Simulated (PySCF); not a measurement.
This PySCF input asks for the NMR shieldings of `C[SiH2][Si@H]1O[SiH2][SiH2]N1[SiH3]`, CH13NOSi5; the geometry comes from GFN2-xTB.

```python
import basis_set_exchange as bse
import numpy as np
from pyscf import gto, dft
from pyscf.prop import nmr

atoms = """
C     2.965715   -1.490405    0.173111
Si    2.149929    0.193396   -0.169352
Si    0.174729    0.354845    0.986270
O    -0.127402    1.950753    1.177214
Si   -1.446753    2.756117    0.633856
Si   -2.438584    0.952444   -0.379215
N    -1.212705   -0.217696    0.074824
Si   -1.353960   -1.882517   -0.392179
H     2.330527   -2.310543   -0.150536
H     3.913538   -1.585000   -0.347381
H     3.161566   -1.629327    1.233240
H     2.034224    0.324113   -1.638541
H     3.136009    1.224560    0.208707
H     0.032374   -0.194794    2.343599
H    -2.054962    3.334570    1.835926
H    -0.884804    3.828479   -0.193192
H    -3.726790    0.467126    0.140241
H    -2.522713    0.935686   -1.849257
H    -0.296831   -2.606129    0.316930
H    -2.673299   -2.386434   -0.007819
H    -1.168729   -2.002301   -1.842214
"""
names = dict.fromkeys(["C", "Si", "O", "N", "H"], "pcSseg-1")
basis = {el: gto.basis.parse(bse.get_basis(n, elements=[el], fmt="nwchem")) for el, n in names.items()}
mol = gto.M(atom=atoms, basis=basis, charge=0, verbose=0)
mf = dft.RKS(mol, xc="PBE0")
mf.grids.level = 2
mf.grids.alignment = dft.numint.BLKSIZE   # the property module wants whole blocks of grid points
mf.conv_tol = 1e-9
mf.kernel()

calc = nmr.RKS(mf)   # GIAO
C = mf.mo_coeff
Co = C[:, mf.mo_occ > 0]
resp = mf.gen_response(singlet=True, hermi=2)
def vind(x):   # induced exchange potential for any number of trial vectors
    d = np.einsum("pi,xij,qj->xpq", C, 2 * x.reshape(-1, C.shape[1], Co.shape[1]), Co, optimize=True)
    return np.einsum("xpq,pi,qj->xij", resp(d - d.transpose(0, 2, 1)), C, Co, optimize=True).ravel()
mo1, _ = nmr.rhf.solve_mo1(calc, with_cphf=vind)
sigma = calc.kernel(mo1)
for i, s in enumerate(sigma):   # ppm
    w = np.linalg.eigvalsh((s + s.T) / 2)
    print("%2d %-2s iso %8.1f  s11 %8.1f  s22 %8.1f  s33 %8.1f" % (i, mol.atom_pure_symbol(i), w.mean(), *w))
```

Question: Give the expected output.

Answer: 
```
 0 C  iso    197.1  s11    190.4  s22    198.3  s33    202.4
 1 Si iso    432.4  s11    401.8  s22    425.8  s33    469.5
 2 Si iso    342.3  s11    310.4  s22    347.0  s33    369.4
 3 O  iso    288.7  s11    200.2  s22    291.3  s33    374.5
 4 Si iso    369.6  s11    305.2  s22    342.8  s33    460.7
 5 Si iso    402.9  s11    359.0  s22    370.6  s33    479.0
 6 N  iso    254.3  s11    238.3  s22    248.6  s33    276.0
 7 Si iso    410.6  s11    360.8  s22    401.6  s33    469.4
 8 H  iso     31.6  s11     26.2  s22     30.3  s33     38.3
 9 H  iso     31.4  s11     26.4  s22     27.9  s33     39.9
10 H  iso     31.6  s11     27.1  s22     29.0  s33     38.7
11 H  iso     27.8  s11     24.8  s22     26.7  s33     32.0
12 H  iso     27.8  s11     23.8  s22     26.6  s33     32.9
13 H  iso     26.0  s11     23.1  s22     23.4  s33     31.4
14 H  iso     26.1  s11     22.5  s22     24.0  s33     31.9
15 H  iso     26.1  s11     22.4  s22     24.3  s33     31.7
16 H  iso     26.8  s11     23.1  s22     24.6  s33     32.8
17 H  iso     26.8  s11     23.1  s22     24.7  s33     32.7
18 H  iso     27.0  s11     22.7  s22     26.8  s33     31.3
19 H  iso     26.9  s11     23.1  s22     24.8  s33     32.7
20 H  iso     26.9  s11     23.7  s22     24.6  s33     32.4
```

These numbers come from an equivalent density-fitted implementation of the same equations, which agrees with the script to about 0.01 ppm for H and up to a few tenths of a ppm for heavy atoms, so last digits may differ.

Question: Turn these shieldings into chemical shifts. References, each an isolated molecule treated in the same way: ¹³C (σ = 186.93 ppm) and ²⁹Si (σ = 349.16 ppm) and ¹H (σ = 31.72 ppm) against TMS; ¹⁷O (σ = 336.08 ppm) against H2O; NH3 for ¹⁵N (σ = 267.73 ppm).

Answer: Averaging equivalent atoms: C 0: -10.1; Si 2: 6.8; Si 4: -20.4; Si 5: -53.7; Si 7: -61.4; Si 1: -83.2; O 3: 47.4; N 6: 13.4; H 13: 5.72; H 14: 5.59; H 15: 5.57; H 17: 4.90; H 16: 4.87; H 18/19/20: 4.81; H 12: 3.96; H 11: 3.90; H 8/9/10: 0.19 ppm. Experimental scales use liquid or dissolved standards, which lie at an offset from isolated NH3 (liquid NH3: subtract about 20 ppm) and H2O (liquid H2O: subtract about 36 ppm).

Size and cost of the density-fitted run: 236 basis functions, 73 s wall time on 1 thread of an Arm Neoverse V1, shared host; peak memory 1 GiB.
